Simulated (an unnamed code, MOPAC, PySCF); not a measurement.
Lewis adduct: BFH2 (SMILES BF) (first 4 atoms) with H2O (SMILES O); geometry from B3LYP-D3(BJ)/def2-TZVP.
(charge 0, multiplicity 1):
```
atom    x (Å)    y (Å)   z (Å)
----  -------  -------  ------
B     -0.3208   0.5431  1.3224
F     -0.5859  -0.6921  0.7760
H      0.7139   1.0478  0.9814
H     -1.2811   1.2327  1.5314
O      0.1006   0.1106  2.9965
H      0.8454  -0.5068  2.9704
H     -0.6474  -0.3673  3.3822
```

Interaction energies are E(AB) − E(A) − E(B) at the monomers' geometry in the complex; basis-set methods are counterpoise corrected. Rows marked so take none.

Cores are frozen in the correlated methods. CBS(a, b) extrapolates the correlation energy as X⁻³ and adds the Hartree–Fock energy of set b. Rows in 3-21G, 6-31G*, STO-3G carry no dispersion term and start afresh at each structure (6-31G* with six Cartesian d functions). MP2/6-31G* freezes PySCF's default core. The state that AM1, PM6 reach isn't checked.

Codes used: the unnamed code with Gaussian orbitals; MOPAC for AM1, PM6 (differences of heats of formation); PySCF for 3-21G rows, 6-31G* rows, STO-3G rows, the dispersion terms. Each number belongs to the level named beside it.

Other levels give for the interaction energy: PBE/def2-TZVPPD -71.0; B3LYP/def2-TZVPPD -62.6; B3LYP-D3(BJ)/def2-TZVPPD -68.9; wB97M-V/def2-TZVPPD -75.3; MP2/CBS(aug-cc-pVTZ, aug-cc-pVQZ) + ΔCCSD(T)/aug-cc-pVTZ -73.4 kJ/mol.

What do these common cheap choices give for the same quantity: AM1, PM6, HF/STO-3G (no counterpoise), HF/3-21G (no counterpoise), HF/6-31G*, HF/6-31G* (no counterpoise), B3LYP/6-31G*, MP2/6-31G*?

AM1 -106.1; PM6 -109.5; HF/STO-3G (no counterpoise) -155.5; HF/3-21G (no counterpoise) -129.8; HF/6-31G* -56.1; HF/6-31G* (no counterpoise) -68.3; B3LYP/6-31G* -66.3; MP2/6-31G* -62.3 kJ/mol. They span -155.5 to -56.1 kJ/mol.
